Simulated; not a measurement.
Compare A (`N[C]1(F)[CH2][GeH2]1`) with its isomer B (`C=C[NH][GeH2][F]`).

Isolated molecules relaxed with PBE0-D4/def2-TZVP; ΔE leaves out vibrations. CBS: MP2 limit from def2 TZ/QZ plus the TZ coupled-cluster correction, frozen cores. Functionals use def2-TZVPP. B3LYP here is the variant with VWN-RPA as its local correlation; programs differ in this. For Ge outer-core shells are correlated without core-valence functions, which leaves a few kJ/mol of doubt a bond. Scalar relativity is left out up to krypton. One conformer a species, not always the lowest.

(1) Which isomer does CCSD(T)/CBS put lower? Give the gap. (Estimate.)

(2) Give E(B) − E(A) in kcal/mol with B3LYP-D4, B3LYP, B2PLYP, CCSD(T)/def2-TZVPP, r2SCAN-D4, ωB97M-V, CCSD/def2-TZVPP. (Estimate.)

Largest T1 diagnostic: 0.012.

## Answers

(1) The calculation gave: B, by 50.2 kcal/mol.

(2) The program gave: B3LYP-D4 -52.8, B3LYP -53.3, B2PLYP -53.6, CCSD(T)/def2-TZVPP -51.6, r2SCAN-D4 -48.7, ωB97M-V -49.5, CCSD/def2-TZVPP -52.8. None reverses the order clearly.

From PBE to PBE0 (25 % exact exchange), in def2-TZVPP and without D4, E(B) − E(A) moves by −1.3 kcal/mol. In def2-TZVPP, CCSD(T) changes the Hartree–Fock value by +11.9 kcal/mol (the triples alone add +1.2 kcal/mol) and MP2 changes it by +11.8 kcal/mol.

Wall times of runs on species here (11 atoms): PBE0-D4/def2-TZVPP single point (2 runs), 3 to 3.7 s each; r2SCAN-D4/def2-TZVPP single point (2 runs), 4.8 to 6 s each; wB97M-V/def2-TZVPP single point (2 runs), 11 to 13 s each; CCSD(T)/def2-TZVPP single point (2 runs), 3.9 to 5.2 min each. They ran on 4 threads of Arm Neoverse V1 or Arm Neoverse V2. The hosts were shared, and the program was a development build.
